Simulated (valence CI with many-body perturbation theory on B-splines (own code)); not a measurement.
Cm⁶²⁺: electric-dipole lines

Computed by relativistic CI+MBPT: six valence electrons over a frozen Dirac-Fock core [Ar] 3d10, radial functions for each j: 9 s, 9 p, 8 d, 6 f, 3 g, 1 h, with the one-electron correlation potential Σ1 (screened to all orders), the two-electron term Σ2, the three-electron term Σ3, Breit, model QED; selected single and double excitations, second order for the rest, scaled by the run's own slope (own B-spline code, finite nucleus).

No measured spectrum was set against this ion. As an estimate, large intervals hold to a few tenths of a per cent, small ones and those within an open d or f shell to about a per cent. Among the levels kept, up to 680 cm⁻¹ of a level comes from second order outside the variational space, and about a tenth of that is noise between levels of different J, which matters for small intervals.

Lines 1 to 50 of 183 in falling wavelength, among levels below 49.431 Ry, chosen from the strongest by gf and those to the six lowest levels. Wavelengths and rates use the calculated energies. Electric multipoles are in the length gauge with retardation, E1 and E2 with the static RPA response of the core. Weak lines are less certain than strong ones. Lines between different terms over intervals too small for the method are left out, as are lines whose strength nearly cancels. The highest levels of a list are the least certain.

Levels are named by their leading jj configuration (3d3/2^4 stands for four electrons in 3d with j = 3/2), which in mixed levels can hold well under half, so a name can repeat and another be missing. Letters in brackets count levels of one name in rising energy.

| λ vac (Å) | Upper | Lower | A (s⁻¹) | S (a.u.) with core polarisation | S without |
| --- | --- | --- | --- | --- | --- |
| 2649 | (4s^2 4p1/2 4p3/2^2 4d3/2) J=3 [a] | (4s^2 4p1/2^2 4p3/2 4f7/2) J=3 | 5.23e+02 | 3.36e-05 | 3.55e-05 |
| 1595 | (4s^2 4p1/2 4p3/2^2 4d3/2) J=2 [b] | (4s^2 4p1/2^2 4p3/2 4f7/2) J=2 | 2.55e+03 | 2.55e-05 | 2.69e-05 |
| 989.9 | (4s^2 4p1/2^2 4d5/2^2) J=4 | (4s^2 4p1/2 4p3/2^2 4d3/2) J=3 [b] | 4.46e+03 | 1.92e-05 | 1.99e-05 |
| 624.0 | (4s^2 4p1/2 4p3/2^2 4d3/2) J=2 [a] | (4s^2 4p1/2^2 4p3/2 4f5/2) J=1 | 1.16e+05 | 6.97e-05 | 7.30e-05 |
| 616.8 | (4s^2 4p1/2 4p3/2^2 4d3/2) J=1 [a] | (4s^2 4p1/2^2 4p3/2 4f5/2) J=1 | 1.85e+04 | 6.44e-06 | 6.68e-06 |
| 610.5 | (4s^2 4p1/2^2 4p3/2 4f5/2) J=2 | (4s 4p1/2^2 4p3/2^3) J=1 | 3.21e+05 | 1.80e-04 | 1.89e-04 |
| 580.9 | (4s^2 4p1/2 4p3/2^2 4d3/2) J=3 [a] | (4s^2 4p1/2^2 4p3/2 4f5/2) J=4 | 1.37e+04 | 9.28e-06 | 9.89e-06 |
| 547.7 | (4s^2 4p1/2 4p3/2^2 4d3/2) J=1 [a] | (4s^2 4p1/2^2 4p3/2 4f5/2) J=2 | 3.38e+04 | 8.23e-06 | 8.60e-06 |
| 542.8 | (4s^2 4p1/2^2 4p3/2 4f5/2) J=1 | (4s 4p1/2^2 4p3/2^3) J=1 | 1.97e+05 | 4.65e-05 | 4.86e-05 |
| 468.6 | (4s^2 4p1/2 4p3/2^2 4d3/2) J=4 | (4s^2 4p1/2^2 4p3/2 4f5/2) J=4 | 1.15e+06 | 5.27e-04 | 5.53e-04 |
| 453.7 | (4s^2 4p1/2 4p3/2^2 4d3/2) J=2 [a] | (4s^2 4p1/2^2 4p3/2 4f5/2) J=3 | 2.24e+04 | 5.16e-06 | 5.33e-06 |
| 441.2 | (4s^2 4p1/2 4p3/2^2 4d3/2) J=3 [a] | (4s^2 4p1/2^2 4p3/2 4f5/2) J=2 | 1.33e+06 | 3.95e-04 | 4.15e-04 |
| 375.6 | (4s^2 4p1/2^2 4d5/2^2) J=4 | (4s^2 4p1/2 4p3/2^2 4d3/2) J=4 | 2.39e+04 | 5.63e-06 | 5.96e-06 |
| 375.4 | (4s^2 4p1/2 4p3/2^2 4d3/2) J=3 [a] | (4s^2 4p1/2^2 4p3/2 4f5/2) J=3 | 3.21e+05 | 5.86e-05 | 6.20e-05 |
| 369.3 | (4s^2 4p1/2^2 4p3/2 4f5/2) J=3 | (4s 4p1/2^2 4p3/2^3) J=2 | 1.21e+05 | 2.10e-05 | 2.19e-05 |
| 325.2 | (4s^2 4p1/2^2 4d5/2^2) J=4 | (4s^2 4p1/2 4p3/2^2 4d3/2) J=3 [a] | 5.97e+04 | 9.12e-06 | 9.54e-06 |
| 325.0 | (4s^2 4p1/2 4p3/2^2 4d3/2) J=4 | (4s^2 4p1/2^2 4p3/2 4f5/2) J=3 | 5.89e+06 | 8.99e-04 | 9.45e-04 |
| 322.1 | (4s^2 4p1/2^2 4p3/2 4f5/2) J=2 | (4s 4p1/2^2 4p3/2^3) J=2 | 9.82e+05 | 8.10e-05 | 8.52e-05 |
| 315.8 | (4s^2 4p1/2 4p3/2^2 4d3/2) J=2 [b] | (4s^2 4p1/2^2 4p3/2 4f5/2) J=1 | 2.70e+06 | 2.10e-04 | 2.21e-04 |
| 302.2 | (4s^2 4p1/2^2 4p3/2 4f5/2) J=1 | (4s 4p1/2^2 4p3/2^3) J=2 | 3.06e+05 | 1.25e-05 | 1.32e-05 |
| 296.6 | (4s^2 4p1/2 4p3/2^2 4d3/2) J=2 [b] | (4s^2 4p1/2^2 4p3/2 4f5/2) J=2 | 2.35e+06 | 1.51e-04 | 1.59e-04 |
| 280.6 | (4s^2 4p1/2 4p3/2^2 4d3/2) J=1 [a] | (4s^2 4p1/2^2 4d3/2 4d5/2) J=1 | 3.65e+05 | 1.19e-05 | 1.26e-05 |
| 274.4 | (4s^2 4p1/2 4p3/2^2 4d3/2) J=0 | (4s^2 4p1/2^2 4d3/2 4d5/2) J=1 | 6.33e+05 | 6.45e-06 | 6.84e-06 |
| 265.4 | (4s^2 4p1/2 4p3/2^2 4d3/2) J=2 [b] | (4s^2 4p1/2^2 4p3/2 4f5/2) J=3 | 3.60e+05 | 1.66e-05 | 1.74e-05 |
| 264.1 | (4s^2 4p1/2 4p3/2^2 4d3/2) J=3 [b] | (4s^2 4p1/2^2 4p3/2 4f5/2) J=4 | 1.40e+06 | 8.93e-05 | 9.42e-05 |
| 259.0 | (4s^2 4p1/2 4p3/2^2 4d3/2) J=2 [a] | (4s^2 4p1/2^2 4d3/2 4d5/2) J=2 | 4.59e+05 | 1.97e-05 | 2.08e-05 |
| 257.8 | (4s^2 4p1/2 4p3/2^2 4d3/2) J=1 [a] | (4s^2 4p1/2^2 4d3/2 4d5/2) J=2 | 3.84e+05 | 9.73e-06 | 1.03e-05 |
| 253.6 | (4s^2 4p1/2 4p3/2^3) J=2 | (4s^2 4p1/2^2 4p3/2 4d5/2) J=1 | 5.93e+05 | 2.39e-05 | 2.52e-05 |
| 231.5 | (4s^2 4p1/2 4p3/2^2 4d3/2) J=3 [a] | (4s^2 4p1/2^2 4d3/2 4d5/2) J=2 | 1.32e+05 | 5.67e-06 | 5.92e-06 |
| 231.3 | (4s^2 4p1/2 4p3/2^2 4d3/2) J=2 [c] | (4s^2 4p1/2^2 4p3/2 4f5/2) J=1 | 2.22e+06 | 6.77e-05 | 7.12e-05 |
| 230.8 | (4s^2 4p1/2 4p3/2^2 4d3/2) J=3 [b] | (4s^2 4p1/2^2 4p3/2 4f5/2) J=2 | 7.38e+05 | 3.14e-05 | 3.32e-05 |
| 230.1 | (4s^2 4p1/2 4p3/2^2 4d3/2) J=2 [a] | (4s^2 4p1/2^2 4d3/2 4d5/2) J=3 | 8.53e+04 | 2.57e-06 | 2.73e-06 |
| 228.2 | (4s^2 4p1/2^2 4p3/2 4f7/2) J=2 | (4s 4p1/2^2 4p3/2^3) J=1 | 5.32e+05 | 1.56e-05 | 1.64e-05 |
| 226.3 | (4s^2 4p1/2 4p3/2^3) J=2 | (4s^2 4p1/2^2 4p3/2 4d5/2) J=3 | 1.56e+05 | 4.46e-06 | 4.70e-06 |
| 221.0 | (4s^2 4p1/2 4p3/2^2 4d3/2) J=1 [b] | (4s^2 4p1/2^2 4p3/2 4f5/2) J=1 | 1.08e+06 | 1.73e-05 | 1.82e-05 |
| 220.8 | (4s^2 4p1/2 4p3/2^2 4d3/2) J=2 [c] | (4s^2 4p1/2^2 4p3/2 4f5/2) J=2 | 5.81e+05 | 1.54e-05 | 1.64e-05 |
| 211.5 | (4s^2 4p1/2 4p3/2^2 4d3/2) J=1 [b] | (4s^2 4p1/2^2 4p3/2 4f5/2) J=2 | 4.62e+05 | 6.47e-06 | 6.78e-06 |
| 211.5 | (4s^2 4p1/2 4p3/2^2 4d3/2) J=3 [b] | (4s^2 4p1/2^2 4p3/2 4f5/2) J=3 | 1.92e+06 | 6.28e-05 | 6.64e-05 |
| 208.1 | (4s^2 4p1/2 4p3/2^2 4d3/2) J=3 [a] | (4s^2 4p1/2^2 4d3/2 4d5/2) J=3 | 3.28e+05 | 1.02e-05 | 1.08e-05 |
| 203.0 | (4s^2 4p1/2 4p3/2^2 4d3/2) J=2 [c] | (4s^2 4p1/2^2 4p3/2 4f5/2) J=3 | 1.34e+05 | 2.76e-06 | 2.96e-06 |
| 200.2 | (4s^2 4p1/2^2 4p3/2 4f7/2) J=3 | (4s 4p1/2^2 4p3/2^3) J=2 | 3.95e+06 | 1.09e-04 | 1.15e-04 |
| 196.2 | (4s^2 4p1/2 4p3/2^3) J=1 | (4s^2 4p1/2^2 4p3/2 4d5/2) J=2 | 2.35e+06 | 2.63e-05 | 2.80e-05 |
| 191.6 | (4s^2 4p1/2 4p3/2^2 4d3/2) J=4 | (4s^2 4p1/2^2 4d3/2 4d5/2) J=3 | 3.14e+05 | 9.83e-06 | 1.03e-05 |
| 188.0 | (4s^2 4p1/2 4p3/2^2 4d3/2) J=1 [c] | (4s^2 4p1/2^2 4p3/2 4f5/2) J=1 | 8.63e+05 | 8.49e-06 | 9.04e-06 |
| 181.0 | (4s^2 4p1/2 4p3/2^2 4d3/2) J=1 [c] | (4s^2 4p1/2^2 4p3/2 4f5/2) J=2 | 4.92e+06 | 4.32e-05 | 4.56e-05 |
| 179.0 | (4s^2 4p1/2 4p3/2^3) J=2 | (4s^2 4p1/2^2 4p3/2 4d5/2) J=2 | 4.58e+06 | 6.48e-05 | 6.86e-05 |
| 171.0 | (4s^2 4p1/2^2 4p3/2 4f7/2) J=2 | (4s 4p1/2^2 4p3/2^3) J=2 | 9.50e+05 | 1.17e-05 | 1.24e-05 |
| 159.6 | (4s^2 4p1/2 4p3/2^2 4d3/2) J=2 [c] | (4s^2 4p1/2^2 4d3/2 4d5/2) J=1 | 4.61e+05 | 4.62e-06 | 4.89e-06 |
| 154.7 | (4s^2 4p1/2 4p3/2^2 4d3/2) J=1 [b] | (4s^2 4p1/2^2 4d3/2 4d5/2) J=1 | 2.50e+06 | 1.37e-05 | 1.45e-05 |
| 151.9 | (4s^2 4p1/2 4p3/2^2 4d3/2) J=2 [c] | (4s^2 4p1/2^2 4d3/2 4d5/2) J=2 | 2.70e+06 | 2.33e-05 | 2.46e-05 |

Run time: the run behind this took 14 min (wall time) on one thread of Intel Xeon at 2.3 GHz. The host was shared, so the time is rough.
